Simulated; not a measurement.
Correlation energies from several functionals, in hartree. Species: Zn2+ [Ar] 3d10; Be [He] 2s2; P [Ne] 3s2 3p3. Method: non-relativistic Kohn-Sham, r2SCAN, spin-polarised, spherical densities, point nucleus; meta-GGA in the generalised Kohn-Sham scheme; computed with a radial shooting solver on a logarithmic mesh with Libxc functionals. Every spin shell is full or empty, so the densities are truly spherical. Functionals are evaluated on that one density, not self-consistently.

functional	Zn2+	Be	P
PW92	-2.5745	-0.22430	-1.1132
Wigner	-1.5016	-0.18361	-0.68864
Chachiyo	-2.5358	-0.21911	-1.0907
PBE	-1.3621	-0.085823	-0.52617
LYP	-1.3729	-0.094765	-0.56708
P86	-1.5402	-0.093620	-0.59659
AM05	-2.3738	-0.19653	-1.0077
OP (B88)	-1.3354	-0.099813	-0.54372
TPSS	-1.3651	-0.087199	-0.53143
revTPSS	-1.3849	-0.092748	-0.54629
SCAN	-1.3650	-0.083018	-0.52287
r2SCAN	-1.3718	-0.083186	-0.52758

Timing: 3 timed runs behind this needed 0.07 to 0.12 s of wall time each, on one thread (processor not recorded).
